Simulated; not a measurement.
Start from `CO[CH]1[CH2][AlH]1` and change one atom or group to get `BN[CH]1[CH2][AlH]1`.

PBE0-D4/def2-TZVP geometries, multiplicity 1. Each molecule was computed in one conformer, which needn't be the lowest.

```tsv
property	`CO[CH]1[CH2][AlH]1`
size of the dipole moment (ωB97M-V/def2-TZVPP) / D	1.78
size of the dipole moment (PBE/def2-TZVPP) / D	1.30
LUMO energy (PBE/def2-TZVPP) / eV	-2.19
LUMO energy (ωB97M-V/def2-TZVPP) / eV	0.15
HOMO–LUMO gap (PBE0/def2-TZVPP) / eV	4.15
HOMO–LUMO gap (PBE/def2-TZVPP) / eV	2.27
```

Problem. Give the same properties after the change, and the shifts. (An estimate is asked.)

Solution. The calculation gave: 
```json
{"property": "size of the dipole moment (ωB97M-V/def2-TZVPP) / D", "`BN[CH]1[CH2][AlH]1`": "0.97", "shift": "-0.81"}
{"property": "size of the dipole moment (PBE/def2-TZVPP) / D", "`BN[CH]1[CH2][AlH]1`": "1.13", "shift": "-0.17"}
{"property": "LUMO energy (PBE/def2-TZVPP) / eV", "`BN[CH]1[CH2][AlH]1`": "-1.71", "shift": "0.48"}
{"property": "LUMO energy (ωB97M-V/def2-TZVPP) / eV", "`BN[CH]1[CH2][AlH]1`": "0.91", "shift": "0.76"}
{"property": "HOMO–LUMO gap (PBE0/def2-TZVPP) / eV", "`BN[CH]1[CH2][AlH]1`": "4.88", "shift": "0.73"}
{"property": "HOMO–LUMO gap (PBE/def2-TZVPP) / eV", "`BN[CH]1[CH2][AlH]1`": "2.97", "shift": "0.70"}
```

With PBE0 the HOMO falls by 0.16 eV and the LUMO rises by 0.57 eV, so the gap widens by about 0.73 eV. PBE moves the HOMO by -0.22 eV and ωB97M-V by -0.18 eV. Dipoles are sizes alone; their direction can turn.

Positive LUMOs are unbound, so they and the gaps depend on the basis.

Wall-clock times of runs on species here (12 atoms): PBE0-D4/def2-TZVPP single point (2 runs), 1.4 to 2.7 s each; wB97M-V/def2-TZVPP single point (2 runs), 4.2 to 11 s each; B97M-V/def2-TZVPP single point, 8.5 s; PBE0-D4/def2-TZVP relaxation (2 runs), 12 to 23 s each; PBE0-D4/def2-TZVP vibrational analysis, 2.4 min. They ran on 4 threads of AMD EPYC 9R45 (where recorded). Some hosts were shared, and the program was a development build.
